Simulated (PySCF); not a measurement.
Geometry:
| atom | x (Å) | y (Å) | z (Å) |
| --- | --- | --- | --- |
| B1 | -0.747 | 0.268 | 1.471 |
| H2 | -1.694 | 0.155 | 2.216 |
| H3 | 0.222 | 0.866 | 1.888 |
| S4 | -0.288 | -1.520 | 0.814 |
| C5 | 1.477 | -1.430 | 0.426 |
| B6 | -1.186 | -0.856 | -0.796 |
| H7 | -2.285 | -1.362 | -0.842 |
| H8 | -0.487 | -0.952 | -1.782 |
| S9 | -1.405 | 1.003 | -0.221 |
| C10 | 0.010 | 1.877 | -0.933 |
| H11 | 1.725 | -2.269 | -0.237 |
| H12 | 1.734 | -0.483 | -0.063 |
| H13 | 2.038 | -1.525 | 1.365 |
| H14 | -0.200 | 2.057 | -1.996 |
| H15 | 0.116 | 2.838 | -0.412 |
| H16 | 0.934 | 1.298 | -0.833 |

Computational details: GIAO KT2/pcSseg-1 shieldings, coordinates at the PBE0-D3(BJ)/def2-SVP level, in PySCF 2.14 (no relativistic terms, no solvent, a single conformation, equivalent nuclei averaged).

Shifts are taken against calculated references (same method and geometry level): TMS for 13C (σ = 183.22 ppm) and 1H (σ = 31.18 ppm); BF3·OEt2 for 11B (σ = 99.90 ppm); 33S (σ = 518.69 ppm) vs CS2.

```json
{"atoms": "H11/H12/H13/H14/H15/H16", "nucleus": "1H", "count": "6", "δ (ppm)": "2.25"}
{"atoms": "C5/C10", "nucleus": "13C", "count": "2", "δ (ppm)": "28.2"}
{"atoms": "H2/H3/H7/H8", "nucleus": "1H", "count": "4", "δ (ppm)": "3.76"}
{"atoms": "S4/S9", "nucleus": "33S", "count": "2", "δ (ppm)": "?"}
{"atoms": "B1/B6", "nucleus": "11B", "count": "2", "δ (ppm)": "?"}
```

Q: Complete the table.

A: 
- B1/B6: -12.4 ppm, boron bonded to 2 S, 2 H
- S4/S9: -106 ppm, sulfur bonded to C, 2 B

Hydrogens on boron are broadened and split by 11B (spin 3/2, 80 %) and 10B (spin 3). Shifts are as computed. Against solution values, carbons near 30 ppm lie about +2 ppm off and those near 130 ppm about -5 ppm. Of 1211 compounds with measured shifts, 218 miss one by over three times the rms of a fit or turn the order of signals round; such compounds aren't used in these exercises.

The KT2/pcSseg-1 NMR shielding run behind this (16 atoms in its input) took 21 s (wall time) on one thread of Arm Neoverse V2, with a peak memory of 0.88 GiB. The host was shared with other jobs, which can slow a run.
